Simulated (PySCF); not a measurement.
H3B, charge +1, doublet, geometry from GFN2-xTB (a state made from the parent by changing its charge; the spin is typed, not shown lowest). Base run: PySCF with PBE0/6-31G**.

Input for PySCF:
```python
from pyscf import gto, scf, dft

mol = gto.Mole()
mol.atom = '''
    B     0.038355    0.033982   -0.036347
    H    -1.141578   -0.198394   -0.056541
    H     0.199518   -0.636252    0.949281
    H     0.750286    0.664737   -0.711005
'''
mol.basis = '6-31g**'
mol.charge = 1
mol.spin = 1
mol.verbose = 3
mol.build()

mf = dft.UKS(mol)
mf.xc = 'pbe0'
mf.kernel()
```

Variants of this job, named by their change:

| change | ΔE vs base (eV) | <S^2> | SCF cycles | outcome |
|---|---|---|---|---|
| base | 0.00 | 0.755 | 8 | converged |
| charge = 1; multiplicity = 6 | 19.47 | 8.750 | 8 | converged |
| charge = 3; multiplicity = 2; reference = restricted open-shell | 56.69 | 0.750 | 7 | converged |
| charge = 2; multiplicity = 3 | ___ | ___ | 9 | converged |
| reference = restricted open-shell | ___ | 0.750 | 7 | converged |
| charge = 3; multiplicity = 2 | 56.67 | 0.751 | 8 | converged |
| charge = 1; multiplicity = 4; reference = restricted open-shell | 5.75 | 3.750 | 9 | converged |
| charge = 1; multiplicity = 6; reference = restricted open-shell | - | - | 50 | not converged |
| charge = 2; multiplicity = 1 | 23.61 | 0.000 | 6 | converged |
| charge = 1; multiplicity = 4 | 5.73 | 3.751 | 9 | converged |
| charge = 0; multiplicity = 1 | ___ | 0.000 | 7 | converged |

Task: Fill in the missing entries.

Result: 
- charge = 2; multiplicity = 3, ΔE vs base (eV): 23.09
- charge = 2; multiplicity = 3, <S^2>: 2.005
- reference = restricted open-shell, ΔE vs base (eV): 0.05
- charge = 0; multiplicity = 1, ΔE vs base (eV): -11.79

Open shells are given as the SCF converged; they aren't shown to be the lowest states, and a large step between rows can be another state.

All states are at the same geometry, so the differences are vertical. Another spin state of an ion may lie lower. Anions depend strongly on diffuse functions, and one that lies above the neutral species isn't bound at this level. A row whose <S^2> is well above S(S+1) is a mixture of spin states.
